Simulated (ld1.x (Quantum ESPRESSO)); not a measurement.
# Pseudopotential generation for Sc: PAW, PBEsol, scalar-relativistic.

The input file (ld1.x (Quantum ESPRESSO) 7.5):

```
&input
   title='Sc', zed=21., rel=1, dft='PBESOL', iswitch=3,
   config='[Ar] 3d1 4s1.5 4p0.5',
   nld=3, rlderiv=3.50, eminld=-5.0, emaxld=5.0, deld=0.02
 /
 &inputp
   pseudotype=3, lpaw=.true., tm=.true., lloc=-2, rcloc=1.90,
   nlcc=.true., new_core_ps=.true., rcore=1.75,
   which_augfun='BESSEL', rmatch_augfun=1.45,
   file_pseudopw='Sc.UPF', file_wfcaegen='ae.wfc', file_wfcncgen='nc.wfc', file_beta='beta', file_chi='chi', file_wfcusgen='us.wfc'
 /
6
4S  1  0   1.50   0.00  2.65  3.20  0.0
4S  1  0   0.00   3.00  2.65  3.20  0.0
3P  2  1   6.00   0.00  1.95  2.20  0.0
4P  3  1   0.50   0.00  1.95  2.20  0.0
3D  3  2   1.00   0.00  2.35  3.20  0.0
3D  3  2   0.00   1.55  2.35  3.20  0.0
 &test
   configts(1)='3p6 3d1 4s1.5 4p0.5'
 /
```

Command:

```bash
ld1.x < Sc.in > Sc.out
```

Output (shortened: banner, matrices, multipoles, cross overlaps and the repeated all-electron block are left out):

```
Program LD1 v.7.5
     --------------------------- All-electron run ----------------------------

     Sc
     scalar relativistic calculation

     atomic number is 21.00
     dft =PBESOL   lsd =0 sic =0 latt =0  beta=0.20 tr2=1.0E-14
     Exchange-correlation= PBESOL
                           (   1   4  10   8   0   0   0)
     mesh =1173 r(mesh) = 100.03074 a.u. xmin = -7.00 dx = 0.01250
     1 Ry =  13.60569312 eV, c = 137.03599908

     n l     nl                  e(Ry)          e(Ha)          e(eV)
     1 0     1S 1( 2.00)      -322.8258      -161.4129     -4392.2688
     2 0     2S 1( 2.00)       -34.8617       -17.4308      -474.3171
     2 1     2P 1( 6.00)       -28.5618       -14.2809      -388.6034
     3 0     3S 1( 2.00)        -4.0817        -2.0409       -55.5350
     3 1     3P 1( 6.00)        -2.5139        -1.2570       -34.2040
     3 2     3D 1( 1.00)        -0.2810        -0.1405        -3.8237
     4 0     4S 1( 1.50)        -0.3342        -0.1671        -4.5466
     4 1     4P 1( 0.50)        -0.1290        -0.0645        -1.7546

     final scf error:  7.2E-15 reached in  24 iterations

     Etot =   -1526.190481 Ry,    -763.095241 Ha,  -20764.879338 eV

     Ekin =    1537.566539 Ry,     768.783269 Ha,   20919.658485 eV
     Encl =   -3626.576122 Ry,   -1813.288061 Ha,  -49342.081807 eV
     Eh   =     638.658468 Ry,     319.329234 Ha,    8689.391124 eV
     Exc  =     -75.839366 Ry,     -37.919683 Ha,   -1031.847140 eV

     normalization and overlap integrals

     s(1S/1S) =  1.000000  <r> =   0.0731  <r2> =    0.0072  r(max) =   0.0476
     s(2S/2S) =  1.000000  <r> =   0.3439  <r2> =    0.1400  r(max) =   0.2845
     s(2P/2P) =  1.000000  <r> =   0.3079  <r2> =    0.1171  r(max) =   0.2329
     s(3S/3S) =  1.000000  <r> =   1.0757  <r2> =    1.3354  r(max) =   0.9213
     s(3P/3P) =  1.000000  <r> =   1.1688  <r2> =    1.6112  r(max) =   0.9685
     s(3D/3D) =  1.000000  <r> =   1.8275  <r2> =    4.5631  r(max) =   1.0974
     s(4S/4S) =  1.000000  <r> =   3.6778  <r2> =   15.5357  r(max) =   3.0971
     s(4P/4P) =  1.000000  <r> =   4.9228  <r2> =   28.3098  r(max) =   3.9768

     ------------------------ End of All-electron run ------------------------

     --------------------- Generating PAW atomic setup --------------------

      Generating local potential from pseudized AE potential:
      Matching radius rcloc =   1.9000
      Enforcing V''(0)=0 (lloc=-2)

      Local pseudo, rcloc= 1.879 Estimated cut-off energy=     8.94 Ry

      Computing core charge for nlcc:

       r > 1.76 : true rho core
      Core charge pseudized with two Bessel functions
      Integrated core pseudo-charge :   2.03
      Wfc-us  4S rcutus= 3.176  Estimated cut-off energy=     4.44 Ry
      Wfc-us  4S rcutus= 3.176  Estimated cut-off energy=    11.44 Ry
      Wfc-us  3P rcutus= 2.183  Estimated cut-off energy=    18.04 Ry
      Wfc-us  4P rcutus= 2.183  Estimated cut-off energy=    34.25 Ry
      Wfc-us  3D rcutus= 3.176  Estimated cut-off energy=    11.61 Ry
      Wfc-us  3D rcutus= 3.176  Estimated cut-off energy=    11.69 Ry

     Required augmentation: BESSEL   radius:    1.450000
     Suggested rho cutoff for augmentation:  46.39 Ry

     Estimated PAW energy = -123.075358 Ryd

     ------------------- End of pseudopotential generation -------------------

     Computing logarithmic derivative in   3.48772
     Computing logarithmic derivative in   3.48772
     Computing the partial wave expansion
     R is outside the sphere for l=    0 j= 0.00
     R is outside the sphere for l=    0 j= 0.00
     R is outside the sphere for l=    1 j= 0.00
     R is outside the sphere for l=    1 j= 0.00
     R is outside the sphere for l=    2 j= 0.00
     R is outside the sphere for l=    2 j= 0.00

     ---------------------- Testing the pseudopotential ----------------------

     Sc
     scalar relativistic calculation

     atomic number is 21.00   valence charge is  9.00
     dft = SLA  PW   PSX  PSC   lsd =0 sic =0 latt =0  beta=0.20 tr2=1.0E-14
     mesh =1173 r(mesh) = 100.03074 xmin = -7.00 dx = 0.01250

     n l     nl             e AE (Ry)        e PS (Ry)    De AE-PS (Ry)
     2 1     3P   1( 6.00)       -2.51395       -2.51394       -0.00001
     3 2     3D   1( 1.00)       -0.28104       -0.28103       -0.00001
     1 0     4S   1( 1.50)       -0.33417       -0.33417        0.00000
     3 1     4P   1( 0.50)       -0.12896       -0.12896       -0.00000

     eps = 1.2E-15  iter =  4

     Etot =   -1526.190481 Ry,    -763.095241 Ha,  -20764.879338 eV
     Etotps =  -123.075336 Ry,     -61.537668 Ha,   -1674.525258 eV

     Ekin =      82.255373 Ry,      41.127687 Ha,    1119.141363 eV
     Encl =    -174.522461 Ry,     -87.261230 Ha,   -2374.499047 eV
     Ehrt =      45.031133 Ry,      22.515566 Ha,     612.679771 eV
     Ecxc =     -75.839381 Ry,     -37.919691 Ha,   -1031.847346 eV
     (Ecc =      -1.782798 Ry,      -0.891399 Ha,     -24.256205 eV)

     ---------------------- End of pseudopotential test ----------------------
```

Generation and configuration tests took about 3.2 s on one core of a shared server CPU.
